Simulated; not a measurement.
Results of a calculation; reference values are marked as such.
Po XXX, 55 electrons, occupied as [Kr] 4d10 4f9. Code: a radial shooting solver on a logarithmic mesh with Libxc functionals. Model: non-relativistic Kohn-Sham, LDA (Slater exchange, Perdew-Wang correlation), spin-unpolarised, spherical densities, point nucleus; relativity is left out, which matters for an element this heavy.

Normalised radial functions P(r) = r R(r), r in bohr:

r	4p	4f
0.001787	0.0094	0.0000
0.002015	0.0119	0.0000
0.002272	0.0149	0.0000
0.002582	0.0190	0.0000
0.002911	0.0239	0.0000
0.003283	0.0299	0.0000
0.003701	0.0373	0.0000
0.004207	0.0471	0.0000
0.004743	0.0586	0.0000
0.005348	0.0726	0.0000
0.006029	0.0896	0.0000
0.006798	0.1102	0.0000
0.007726	0.1368	0.0001
0.008711	0.1666	0.0001
0.009822	0.2018	0.0002
0.01107	0.2429	0.0003
0.01259	0.2935	0.0005
0.01419	0.3475	0.0007
0.016	0.4073	0.0012
0.01804	0.4721	0.0018
0.02034	0.5400	0.0028
0.02312	0.6126	0.0044
0.02607	0.6764	0.0067
0.02939	0.7304	0.0102
0.03314	0.7674	0.0154
0.03766	0.7788	0.0235
0.04246	0.7534	0.0347
0.04788	0.6838	0.0508
0.05398	0.5628	0.0734
0.06086	0.3866	0.1047
0.06917	0.1403	0.1508
0.07799	-0.1341	0.2089
0.08794	-0.4297	0.2846
0.09915	-0.7155	0.3809
0.1127	-0.9651	0.5086
0.1271	-1.1016	0.6523
0.1433	-1.1033	0.8173
0.1615	-0.9441	0.9984
0.1821	-0.6201	1.1866
0.207	-0.1223	1.3805
0.2334	0.4282	1.5390
0.2631	0.9799	1.6570
0.2967	1.4476	1.7185
0.3372	1.7736	1.7091
0.3802	1.8759	1.6260
0.4286	1.7839	1.4763
0.4833	1.5388	1.2740
0.5449	1.2062	1.0392
0.6193	0.8342	0.7795
0.6983	0.5294	0.5524
0.7873	0.2995	0.3602
0.8877	0.1493	0.2136
1.009	0.0608	0.1086
1.138	0.0223	0.0507
1.283	0.0068	0.0206

4p: eigenvalue -1509.7 eV, 2 radial nodes at r = 0.0737, 0.213 bohr, <r> = 0.399 bohr, 90 % of the charge inside 0.572 bohr. 4f: eigenvalue -1044.1 eV, 0 radial nodes, <r> = 0.376 bohr, 90 % of the charge inside 0.572 bohr.

The run behind this took 0.08 s of wall time on one thread (processor not recorded).
